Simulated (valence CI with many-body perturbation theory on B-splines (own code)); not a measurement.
# Forbidden lines of Fl XXXII

Method: configuration interaction combined with many-body perturbation theory (CI+MBPT): five valence electrons over a frozen Dirac-Fock core [Xe] 4f14 5d10, a basis of 7 s, 7 p, 7 d, 7 f, 4 g, 2 h functions for each j, with the one-electron correlation potential Σ1, the two-electron term Σ2, the three-electron term Σ3, Breit, model QED; selected CI, second order for the rest, scaled by the run's own slope (own B-spline code, finite nucleus).

The last digits are not significant, and no measured levels were compared; by estimate large intervals hold to a few tenths of a per cent, small ones and those within an open d or f shell to about a per cent. Core correlation moves these levels by up to 29000 cm⁻¹, and in measured spectra 5 to 20 % of such shifts remained as error; rates that hang on mixing are uncertain with them. Among the levels kept, up to 380 cm⁻¹ of a level comes from second order outside the variational space, and about a tenth of that is noise between levels of different J, which matters for small intervals. The start configuration was taken from a lighter ion of the sequence.

Lines 51 to 100 of 111 in falling wavelength, among levels below 20.263 eV, chosen from the decays that carry over 1 % of a level's rate. Wavelengths and rates use the calculated energies. Electric multipoles are in the length gauge, E1 and E2 with the static RPA response of the core. Weak lines are less certain than strong ones. Lines between different terms over intervals too small for the method are left out, as are lines whose strength nearly cancels. Where a level lies close to another of its J and parity, the split of strength between their lines is uncertain. The highest levels of a list are the least certain.

Levels are named by their leading jj configuration (3d3/2^4 stands for four electrons in 3d with j = 3/2), which in mixed levels can hold well under half, so a name can repeat and another be missing. Letters in brackets count levels of one name in rising energy.

```
λ vac (Å)                          Upper                       Lower  Type   A (s⁻¹)  Branch %
     1777           (5f5/2^3 6s^2) J=9/2   (5f5/2^4 5f7/2) J=7/2 [b]    M1  1.26e+02       1.9
     1762   (5f5/2^3 5f7/2 6s) J=3/2 [a]          (5f5/2^4 6s) J=3/2    M1  2.34e+03       2.5
     1691       (5f5/2^3 5f7/2^2) J=13/2  (5f5/2^4 5f7/2) J=11/2 [a]    M1  2.56e+03      36.6
     1675      (5f5/2^4 5f7/2) J=7/2 [a]             (5f5/2^5) J=5/2    M1  8.68e+03     100.0
     1672   (5f5/2^3 5f7/2 6s) J=5/2 [a]          (5f5/2^4 6s) J=3/2    M1  6.50e+02       2.3
     1650    (5f5/2^3 5f7/2^2) J=7/2 [b]   (5f5/2^4 5f7/2) J=7/2 [b]    M1  2.26e+02       2.3
     1637   (5f5/2^3 5f7/2 6s) J=7/2 [b]          (5f5/2^4 6s) J=5/2    M1  7.38e+03      16.0
     1629    (5f5/2^3 5f7/2^2) J=5/2 [b]   (5f5/2^4 5f7/2) J=7/2 [b]    M1  1.57e+03       6.1
     1625   (5f5/2^3 5f7/2^2) J=15/2 [a]      (5f5/2^4 5f7/2) J=15/2    M1  6.76e+03      88.2
     1619       (5f5/2^3 5f7/2^2) J=11/2   (5f5/2^4 5f7/2) J=9/2 [a]    M1  5.49e+03      62.7
     1581    (5f5/2^3 5f7/2^2) J=7/2 [c]   (5f5/2^4 5f7/2) J=7/2 [b]    M1  9.15e+02      12.8
     1577   (5f5/2^3 5f7/2 6s) J=5/2 [b]          (5f5/2^4 6s) J=5/2    M1  1.16e+03       4.2
     1562    (5f5/2^3 5f7/2^2) J=9/2 [b]   (5f5/2^4 5f7/2) J=7/2 [b]    M1  2.45e+03      12.9
     1538      (5f5/2^4 5f7/2) J=5/2 [a]             (5f5/2^5) J=5/2    M1  7.46e+03     100.0
     1488    (5f5/2^3 5f7/2^2) J=3/2 [a]       (5f5/2^4 5f7/2) J=1/2    M1  7.16e+03      45.7
     1463      (5f5/2^4 5f7/2) J=3/2 [a]             (5f5/2^5) J=5/2    M1  4.48e+03     100.0
     1459   (5f5/2^3 5f7/2 6s) J=5/2 [b]          (5f5/2^4 6s) J=3/2    M1  3.05e+03      11.2
     1455    (5f5/2^3 5f7/2^2) J=9/2 [c]   (5f5/2^4 5f7/2) J=7/2 [b]    M1  2.54e+03      15.4
     1451   (5f5/2^3 5f7/2 6s) J=9/2 [a]          (5f5/2^4 6s) J=7/2    M1  7.74e+03      64.1
     1449    (5f5/2^3 5f7/2^2) J=5/2 [a]   (5f5/2^4 5f7/2) J=3/2 [a]    M1  4.91e+03      21.4
     1439       (5f5/2^3 5f7/2^2) J=17/2      (5f5/2^4 5f7/2) J=15/2    M1  6.09e+03      99.9
     1423        (5f5/2^3 5f7/2^2) J=1/2       (5f5/2^4 5f7/2) J=1/2    M1  1.96e+03      12.8
     1401   (5f5/2^3 5f7/2^2) J=15/2 [b]      (5f5/2^4 5f7/2) J=13/2    M1  4.13e+03      96.7
     1382    (5f5/2^3 5f7/2^2) J=5/2 [a]   (5f5/2^4 5f7/2) J=5/2 [a]    M1  8.33e+03      36.4
     1381   (5f5/2^3 5f7/2 6s) J=3/2 [b]          (5f5/2^4 6s) J=5/2    M1  4.23e+03       6.1
     1374    (5f5/2^3 5f7/2^2) J=7/2 [b]   (5f5/2^4 5f7/2) J=9/2 [a]    M1  3.29e+03      33.4
     1345    (5f5/2^3 5f7/2^2) J=3/2 [a]   (5f5/2^4 5f7/2) J=3/2 [a]    M1  4.24e+03      27.0
     1337    (5f5/2^3 5f7/2^2) J=9/2 [c]  (5f5/2^4 5f7/2) J=11/2 [a]    M1  1.15e+03       7.0
     1331    (5f5/2^3 5f7/2^2) J=9/2 [a]   (5f5/2^4 5f7/2) J=7/2 [a]    M1  1.53e+04      83.7
     1326    (5f5/2^3 5f7/2^2) J=7/2 [c]   (5f5/2^4 5f7/2) J=9/2 [a]    M1  1.97e+03      27.5
     1325          (5f5/2^4 5f7/2) J=1/2             (5f5/2^5) J=5/2    E2  2.56e+00      11.7
     1319   (5f5/2^3 5f7/2 6s) J=9/2 [b]          (5f5/2^4 6s) J=9/2    M1  6.14e+03      33.9
     1312    (5f5/2^3 5f7/2^2) J=9/2 [b]   (5f5/2^4 5f7/2) J=9/2 [a]    M1  1.36e+03       7.2
     1292        (5f5/2^3 5f7/2^2) J=1/2   (5f5/2^4 5f7/2) J=3/2 [a]    M1  1.08e+04      70.6
     1287    (5f5/2^3 5f7/2^2) J=3/2 [a]   (5f5/2^4 5f7/2) J=5/2 [a]    M1  9.57e+02       6.1
     1287    (5f5/2^3 5f7/2^2) J=5/2 [a]   (5f5/2^4 5f7/2) J=7/2 [a]    M1  6.10e+03      26.6
     1287   (5f5/2^3 5f7/2 6s) J=5/2 [d]          (5f5/2^4 6s) J=5/2    M1  2.63e+03       2.8
     1270   (5f5/2^3 5f7/2 6s) J=7/2 [a]          (5f5/2^4 6s) J=7/2    M1  6.39e+03      30.7
     1250    (5f5/2^3 5f7/2^2) J=7/2 [a]   (5f5/2^4 5f7/2) J=5/2 [a]    M1  8.99e+03      60.4
     1243  (5f5/2^3 5f7/2 6s) J=11/2 [b]          (5f5/2^4 6s) J=9/2    M1  1.96e+03       9.7
     1236    (5f5/2^3 5f7/2^2) J=9/2 [c]   (5f5/2^4 5f7/2) J=9/2 [a]    M1  4.47e+02       2.7
     1207   (5f5/2^3 5f7/2 6s) J=5/2 [d]          (5f5/2^4 6s) J=3/2    M1  6.16e+03       6.5
     1172    (5f5/2^3 5f7/2^2) J=7/2 [a]   (5f5/2^4 5f7/2) J=7/2 [a]    M1  2.84e+03      19.1
     1168   (5f5/2^3 5f7/2 6s) J=5/2 [a]          (5f5/2^4 6s) J=7/2    M1  1.83e+03       6.5
     1152    (5f5/2^3 5f7/2^2) J=3/2 [b]       (5f5/2^4 5f7/2) J=1/2    M1  7.91e+02      12.8
     1150    (5f5/2^3 5f7/2^2) J=5/2 [b]   (5f5/2^4 5f7/2) J=3/2 [a]    M1  2.73e+03      10.6
     1124   (5f5/2^3 5f7/2 6s) J=7/2 [c]          (5f5/2^4 6s) J=9/2    M1  3.62e+03       2.0
     1117    (5f5/2^3 5f7/2^2) J=7/2 [b]   (5f5/2^4 5f7/2) J=5/2 [a]    M1  3.08e+02       3.1
     1112   (5f5/2^3 5f7/2 6s) J=9/2 [b]          (5f5/2^4 6s) J=7/2    M1  1.80e+03       9.9
     1107    (5f5/2^3 5f7/2^2) J=5/2 [b]   (5f5/2^4 5f7/2) J=5/2 [a]    M1  6.53e+03      25.4
```

Timing: the run behind this took 26 min of wall time on one thread of Intel Xeon at 2.3 GHz. The host was shared with other jobs.
